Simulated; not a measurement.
Spin states of [Al(Me)2H]+, started from a rough parent molecule geometry. Each multiplicity (2, 4) was relaxed separately from this start (or a copy with other small noise):

```xyz
10

Al     0.5473    -0.1244    -0.3197
C     -0.3814    -1.7166     0.3866
H     -0.3655    -2.5754    -0.2147
H     -1.5327    -1.4748     0.5281
H     -0.0404    -1.9980     1.3998
C      0.0433     1.8071    -0.1907
H      0.7062     2.4121    -0.7764
H      0.1399     2.1379     0.8318
H     -0.9670     1.9779    -0.4643
H      1.8503    -0.4458    -1.1804
```

Charge 1. Energies are electronic, without zero-point terms. Only these multiplicities were tried. The multiplicity alone is fixed; the spatial state is the one that the search reached.

Problem. Give the order of the spin states from PBE0/def2-TZVP (unrestricted).

Solution. Doublet < quartet. The doublet lies lowest; the quartet follows 66.3 kcal/mol above it.

```
state    ΔE (kcal/mol)  <S²>  point group                                                bonding  Hessian
-------  -------------  ----  -----------  -----------------------------------------------------  -------
doublet            0.0  0.76           Cs  same bonds, planar with angles of 105°, 105° and 150°  minimum
quartet           66.3  3.76           Cs          same bonds, pyramidal, angles summing to 262°  minimum
```

- doublet: distances Al1–C2 1.926 Å, Al1–C6 2.241 Å, Al1–H10 1.565 Å; angles at Al1 105, 105, 150°.
- quartet: distances Al1–C2 2.260 Å, Al1–C6 2.261 Å, Al1–H10 1.672 Å; angles at Al1 84, 84, 95°.
